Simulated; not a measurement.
Reactions of `CN=C(C)NC`.

Program: an electronic-structure code. Geometries: PBE0-D4/def2-TZVP. ΔE: electronic, gas phase. CCSD(T)/CBS is the MP2 limit (def2-TZVPP, def2-QZVPP) plus CCSD(T) − MP2 in def2-TZVPP, frozen cores. This one scheme is used for every species, atoms too. For atomizations the MP2-based limit and the directly extrapolated one differ by several kJ/mol either way, and by 10 to 25 for some Ge, Se and Sn compounds, so smaller differences from it don't rank the levels. Double bonds are as drawn, so ΔE can hold a change between cis and trans. Functionals use def2-TZVPP. Open shells (•) are unrestricted, without spin–orbit coupling. Spin–orbit coupling would lower the free atoms: a little for C. def2 core potentials past Kr. For Ga, Hf outer-core shells are correlated without core-valence functions, so the limit isn't a true one: a few kJ/mol of doubt a bond, and 10 to 20 or more in all where bonds break to atoms. Scalar relativity is left out up to krypton. One conformer a species, not always the lowest.

| reaction | ωB97M-V (kJ/mol) | B2PLYP (kJ/mol) | PBE-D4 (kJ/mol) | CCSD(T)/CBS(def2) (kJ/mol) |
| --- | --- | --- | --- | --- |
| `C/N=C(\C)NC` + `C[NH][Hf]([F])([F])[F]` → `C[N](C)[Hf]([F])([F])[F]` + `CNC(C)=N` | -8 | -8 | -7 | -9 |
| `C/N=C(\C)NC` + `B1CO1` → `CC1BO1` + `CNC(C)=N` | -46 | -46 | -43 | -47 |
| `C/N=C(\C)NC` + H₂ → `C/N=C/NC` + CH₄ | -58 | -67 | -57 | -57 |
| `C/N=C(\C)NC` + `[NH2][Al]([OH])[SiH3]` → `C[O][Al]([NH2])[SiH3]` + `C/N=C(\C)N` | 35 | 33 | 35 | 38 |
| `C/N=C(\C)NC` → `C1CNCCN1` | 5 | 19 | 17 | 1 |
| `C/N=C(\C)NC` + H₂O → `C/N=C(\C)O` + CH₃NH₂ | 13 | 12 | 16 | 20 |
| `C/N=C(\C)NC` + `BN` → `BNC` + `C/N=C/NC` | 42 | 36 | 37 | 41 |
| `C/N=C(\C)NC` + `[OH][GaH][SH]` → `C[O][GaH][SH]` + `C/N=C/NC` | 69 | 63 | 64 | 71 |
| `C/N=C(\C)NC` → `C/N=C/NC` + `[CH2]` (triplet) | 449 | 433 | 450 | 446 |
| `C/N=C(\C)NC` → 4 C• + 10 H• + 2 N• | 6298 | 6222 | 6451 | 6260 |

Largest T1 diagnostic: 0.016, for `B1CO1`.

Wall times of runs on species here (2 to 16 atoms): PBE-D4/def2-TZVPP single point (21 runs), 0.1 to 14 s each on 2 to 4 threads, plus one NVIDIA H100 GPU for 2 of the runs; PBE0-D4/def2-TZVP vibrational analysis (17 runs), 0.15 s to 3.6 min each on 2 to 4 threads, plus one NVIDIA H100 GPU for one of the runs. They ran on various AMD EPYC, Arm Neoverse and Intel Xeon processors (where recorded). Some hosts and some GPUs were shared, so the times are rough. The program was a development build.
